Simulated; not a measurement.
Nb3+, configuration [Ar] 3d10 4s1 4p6 4d2 5s1 (not the ground configuration). Method: scalar-relativistic Kohn-Sham, BLYP, spin-polarised, spherical densities, finite nucleus; open shells are filled with parallel spins first (spin-orbit coupling, left out, can overturn this in heavy ions); Fermi nuclear charge, rms radius 4.324 fm; computed with a radial shooting solver on a logarithmic mesh with Libxc functionals.

Normalised radial functions P(r) = r R(r), r in bohr:

```
   r/bohr * 4s up, o 4p up, + 4d down (the largest magnitude, 1.04, reaches the edge; | marks zero, & curves that meet)
 0.001866                             & *
 0.002468                             & *
 0.003266                             & *
 0.004322                             &  *
 0.005718                             &   *
 0.007566                             &   *
  0.01001                             +o   *
  0.01324                             +o    *
  0.01752                             + o   *
  0.02319                             +  o  *
  0.03068                             +   &
  0.04059                             |+*   o
  0.05371                           * |+      o
  0.07107                      *      | +      o
  0.09403                   *         |  +     o
   0.1244                    *        |    +o
   0.1646                         *   o       +
   0.2178                     o       |     *   +
   0.2882                o            |          +  *
   0.3813                o            |       +     *
   0.5086                          o  | &
   0.6729              *       +      |          o
   0.8903  *          +               |                       o
    1.178  *     +                    |                         o
    1.559        +   *                |                   o
    2.062             +        *      |         o
    2.729                    +      * |  o
    3.611                         +   *o
    4.777                            +&
    6.321                             &
    8.363                             &
```

4s up: eigenvalue -96.611 eV, 3 radial nodes at r = 0.0458, 0.185, 0.530 bohr, <r> = 1.13 bohr, 90 % of the charge inside 1.64 bohr. 4p up: eigenvalue -71.741 eV, 2 radial nodes at r = 0.165, 0.542 bohr, <r> = 1.24 bohr, 90 % of the charge inside 1.83 bohr. 4d down (empty): eigenvalue -33.565 eV, 1 radial node at r = 0.546 bohr, <r> = 1.64 bohr, 90 % of the charge inside 2.52 bohr.

Timing: the calculation behind this took 0.28 s (wall time) on one thread (processor not recorded).
